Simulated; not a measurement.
Here is a job for the program.
Input:
```yaml
crystal:
  periodic: [false, false, false]
  atoms:
    - {symbol: Cl, position_ang: [-1.70944889, -0.32375147, 0.00340062]}
    - {symbol: Si, position_ang: [-0.00677117, 0.59276656, 0.00857423]}
    - {symbol: Cl, position_ang: [1.71640620, -0.28443079, -0.00953919]}
    - {symbol: H, position_ang: [-0.02347780, 2.04036659, -0.01568345]}
basis:
  gaussian:
    orbitals: aug-cc-pVDZ
hamiltonian:
  xc: b3lyp
total_charge: 1
```

Q: What does this run give for the number of basis functions, total energy?

A: 
```
Property                          Result
-------------------------  -------------
number of basis functions             90
total energy               -1210.2996 Eh
```
